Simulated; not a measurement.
```yaml
crystal:
  periodic: [false, false, false]
  atoms:
    - {symbol: B, position_ang: [-0.000001, -0.000004, 0.000001]}
    - {symbol: Cl, position_ang: [1.747487, -0.027938, 0.013407]}
    - {symbol: Cl, position_ang: [-0.849453, 1.527351, -0.017447]}
    - {symbol: Cl, position_ang: [-0.898033, -1.499410, 0.004038]}
basis:
  gaussian: {orbitals: cc-pVTZ-PP, nuclear_model: gaussian}
total_charge: -1
magnetization: {spin_polarized: true, initial_magnetization: 1}
hamiltonian: {xc: {name: B2PLYP}}
scf: {omitted_lower_state_checks: [starts]}
```

```sh
$ dft run in.yaml --threads 2 --pin off --events-out ev --progress --plain --max-ram 4352MiB
```

It prints (some lines left out):

```
Functional definition: B2PLYP
Error: [file] the basis set cc-pVTZ-PP has no functions for B
```

In this input the basis set is misnamed or doesn't suit the job. The input was rejected before any iteration.

Timing: the calculation behind this (4 atoms in its input) lasted 0.1 s of wall time on 2 threads of Intel Xeon Platinum 8259CL. The host was shared, so the time is rough. The program was a development build.
